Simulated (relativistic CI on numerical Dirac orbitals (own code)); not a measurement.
# Line list: Electric-dipole lines, Rf42+

Computed by Dirac-Coulomb-Breit CI, separate exchange-only KLI orbitals for each configuration, a model potential for QED, unscaled Slater integrals (own radial code, finite nucleus).

Configurations in the expansion (outside the closed core [Kr] 4d10): 4f14.5s2, 4f14.5s.5p, 4f14.5s.5d, 4f14.5s.5f, 4f14.5p.5d, 4f14.5s.5g, 4f13.5s2.5p, 4f14.5p2, 4f13.5p3, 4f14.5d2, 4f13.5p.5d2, 4f14.5f2, 4f13.5p.5f2, 4f14.5p.5f, 4f13.5p2.5f. Double excitations out of closed p, d and f shells are left out; levels of such configurations are missing from the list, as are those of other unlisted configurations, and high levels can miss mixing partners.

```
λ vac (nm)                  Lower                  Upper   A (s⁻¹)  E lower (10³ cm⁻¹)  E upper (10³ cm⁻¹)
    3.8941  4f14.5p.5d 3F°_2 [17]     4f14.5d2 3F_2 [59]  2.60e+12              3965.3              6533.3
    3.9070   4f14.5s.5p 3P°_0 [2]   4f14.5s.5d 3D_1 [11]  1.80e+12               681.9              3241.4
    3.9296      4f14.5p2 1D_2 [8]  4f14.5p.5d 3F°_3 [38]  2.07e+12              2854.2              5399.0
    3.9333      4f14.5p2 3P_1 [7]  4f14.5p.5d 3P°_1 [37]  2.17e+12              2843.0              5385.4
    3.9491      4f14.5p2 3P_0 [4]  4f14.5p.5d 3D°_1 [18]  3.58e+12              1541.5              4073.7
    3.9574   4f14.5s.5p 3P°_1 [3]   4f14.5s.5d 3D_2 [12]  2.61e+12               736.7              3263.6
    3.9746  4f14.5p.5d 3P°_2 [21]     4f14.5d2 3P_2 [63]  2.08e+12              4265.1              6781.1
    3.9790      4f14.5p2 3P_1 [7]  4f14.5p.5d 3D°_2 [35]  1.37e+12              2843.0              5356.2
    3.9852  4f14.5p.5d 3F°_3 [22]     4f14.5d2 1G_4 [62]  2.45e+12              4268.0              6777.3
    3.9967      4f14.5p2 1D_2 [8]  4f14.5p.5d 3D°_2 [35]  1.58e+12              2854.2              5356.2
    4.0186  4f14.5p.5d 3F°_3 [22]     4f14.5d2 3F_3 [61]  1.50e+12              4268.0              6756.5
    4.0657  4f14.5p.5d 3D°_1 [18]     4f14.5d2 3F_2 [59]  2.86e+12              4073.7              6533.3
    4.5632   4f14.5s.5d 3D_3 [15]  4f14.5p.5d 3D°_3 [42]  8.08e+11              3482.3              5673.7
    4.6045   4f14.5s.5p 3P°_2 [5]     4f14.5p2 3P_2 [19]  1.51e+12              2035.4              4207.2
    4.6272   4f14.5s.5p 3P°_0 [2]      4f14.5p2 3P_1 [7]  1.07e+12               681.9              2843.0
    4.6734      4f14.5s2 1S_0 [1]   4f14.5s.5p 1P°_1 [6]  2.17e+12                 0.0              2139.8
    4.6831   4f14.5s.5d 3D_2 [12]  4f14.5p.5d 3F°_3 [38]  2.01e+12              3263.6              5399.0
    4.7226   4f14.5s.5p 3P°_1 [3]      4f14.5p2 1D_2 [8]  1.02e+12               736.7              2854.2
    4.7285   4f14.5s.5d 3D_1 [11]  4f14.5p.5d 3D°_2 [35]  8.34e+11              3241.4              5356.2
    4.7668  4f14.5s.5f 3F°_4 [33]   4f14.5p.5f 3G_5 [71]  1.42e+12              4978.4              7076.3
    4.8370   4f14.5s.5p 1P°_1 [6]     4f14.5p2 3P_2 [19]  1.72e+12              2139.8              4207.2
    4.8377   4f14.5s.5d 3D_3 [15]  4f14.5p.5d 3F°_4 [39]  1.71e+12              3482.3              5549.4
    4.8538   4f14.5s.5d 1D_2 [16]  4f14.5p.5d 3P°_2 [40]  1.27e+12              3530.9              5591.1
    5.9225  4f14.5p.5d 3F°_2 [17]   4f14.5p.5f 3G_3 [41]  1.12e+12              3965.3              5653.8
    5.9619   4f14.5s.5d 3D_1 [11]  4f14.5s.5f 3F°_2 [31]  1.03e+12              3241.4              4918.7
    6.0348  4f14.5p.5d 3D°_2 [35]   4f14.5p.5f 3F_3 [67]  1.21e+12              5356.2              7013.3
    6.0413   4f14.5s.5d 3D_2 [12]  4f14.5s.5f 3F°_3 [32]  6.53e+11              3263.6              4918.9
    6.0496  4f14.5p.5d 3F°_3 [38]   4f14.5p.5f 3G_4 [70]  1.63e+12              5399.0              7052.0
    6.1606  4f14.5p.5d 3D°_1 [18]   4f14.5p.5f 3F_2 [44]  8.84e+11              4073.7              5696.9
    6.5494  4f14.5p.5d 3F°_4 [39]   4f14.5p.5f 3G_5 [71]  1.10e+12              5549.4              7076.3
    6.6588  4f14.5p.5d 3D°_3 [42]   4f14.5p.5f 1G_4 [75]  1.95e+12              5673.7              7175.5
    6.6840   4f14.5s.5d 3D_3 [15]  4f14.5s.5f 3F°_4 [33]  7.74e+11              3482.3              4978.4
    6.7661  4f14.5p.5d 3P°_2 [21]   4f14.5p.5f 3D_3 [46]  8.39e+11              4265.1              5743.1
    6.7854   4f14.5s.5d 1D_2 [16]  4f14.5s.5f 1F°_3 [34]  7.83e+11              3530.9              5004.7
    6.7932  4f14.5p.5d 3F°_3 [22]   4f14.5p.5f 3G_4 [45]  6.92e+11              4268.0              5740.1
    6.7979  4f14.5p.5d 1P°_1 [43]   4f14.5p.5f 1D_2 [74]  1.13e+12              5690.0              7161.1
    6.8188     4f14.5p2 3P_2 [19]  4f14.5p.5d 3D°_3 [42]  1.35e+12              4207.2              5673.7
    6.9114   4f14.5s.5p 3P°_2 [5]   4f14.5s.5d 3D_3 [15]  7.15e+11              2035.4              3482.3
    7.0317      4f14.5p2 3P_1 [7]  4f14.5p.5d 3P°_2 [21]  6.15e+11              2843.0              4265.1
    7.0729      4f14.5p2 1D_2 [8]  4f14.5p.5d 3F°_3 [22]  5.30e+11              2854.2              4268.0
    7.1108  4f14.5s.5f 3F°_2 [31]   4f14.5s.5g 3G_3 [56]  6.77e+11              4918.7              6325.0
    7.1254  4f14.5s.5f 3F°_3 [32]   4f14.5s.5g 3G_4 [55]  5.63e+11              4918.9              6322.3
    7.1885   4f14.5s.5p 1P°_1 [6]   4f14.5s.5d 1D_2 [16]  5.70e+11              2139.8              3530.9
    7.4156  4f14.5s.5f 3F°_4 [33]   4f14.5s.5g 3G_5 [57]  5.57e+11              4978.4              6326.9
    7.4322  4f14.5s.5f 1F°_3 [34]   4f14.5s.5g 1G_4 [58]  6.11e+11              5004.7              6350.2
```

Terms are leading LS components. Brackets give the number of a level in order of energy, since labels repeat. The list gives strong lines, with weight on those to low levels, without lines whose two gauges differ by over a factor of 2.5, among the lowest 200 of 1752 levels, so that lines to higher ones, which can be the strongest, are missing. Levels whose partners in the same complex of configurations lie outside the list can be far off, and so can their lines. Rates are taken at the computed energies, electric ones in the length gauge.

At this charge energies of transitions that change n are usually good to better than 1 %, and those within a shell (Δn = 0) to a few per cent.

LS names give the leading component of a level, which can be under half, so a name can repeat, a term be missing and a line seem to break the LS rules.

The calculation behind this took 2.9 s (wall time) on one thread of Arm Neoverse N1. The host was shared, so the time is rough.
